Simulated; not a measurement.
Gas-phase electronic energies from the program, PBE0-D4/def2-TZVP geometries. CCSD(T)/CBS adds triple-zeta CCSD(T) − MP2 to the extrapolated MP2 energy (def2 sets, frozen cores). This one scheme is used for every species. DFT in def2-TZVPP. B3LYP here is the variant with VWN-RPA as its local correlation; programs differ in this. One conformer a species, not always the lowest.

`C[SiH](N)CO` + H₂S → `C[SiH](S)CO` + NH₃  (ligand exchange at the Si–N bond)

```tsv
level	ΔE (kJ/mol)	difference from CCSD(T)/CBS
PBE-D4	-20.7	-7.6
r2SCAN-D4	-15.0	-1.9
PBE0-D4	-18.5	-5.4
B3LYP-D4	-11.3	1.8
ωB97X-V	-10.7	2.4
ωB97M-V	-10.4	2.7
B2PLYP	-9.8	3.3
PBE	-19.3	-6.2
r2SCAN	-14.7	-1.6
PBE0	-17.1	-4.0
B3LYP	-8.7	4.4
HF/def2-TZVPP	-2.8	10.3
MP2/def2-TZVPP	-13.7	-0.6
SCS-MP2/def2-TZVPP	-9.9	3.2
CCSD/def2-TZVPP	-7.7	5.4
CCSD(T)/def2-TZVPP	-10.2	2.9
HF/def2-QZVPP	-2.2	10.9
MP2/def2-QZVPP	-15.1	-2.0
SCS-MP2/def2-QZVPP	-11.3	1.8
HF/CBS(def2)	-2.1	11.0
MP2/CBS(def2)	-16.6	-3.5
CCSD/CBS(def2)	-10.6	2.5
CCSD(T)/CBS	-13.1	0
```

Largest T1 diagnostic among the species: 0.011.

In def2-TZVPP, CCSD(T) changes the Hartree–Fock value by −7.4 kJ/mol (the triples alone add −2.5 kJ/mol) and MP2 changes it by −10.9 kJ/mol.

CCSD(T)/CBS has its own doubt, a few kJ/mol and more with outer-core shells, so smaller differences from it don't rank the levels.

Wall-clock times of runs on species here (3 to 14 atoms): B97M-V/def2-TZVPP single point (3 runs), 0.55 to 12 s each; CCSD(T)/def2-TZVPP single point (4 runs), 0.3 s to 6.1 min each. They ran on 2 to 4 threads of AMD EPYC 7R13 or Arm Neoverse V1 (where recorded). Some hosts were shared, so the times are rough. The program was a development build.
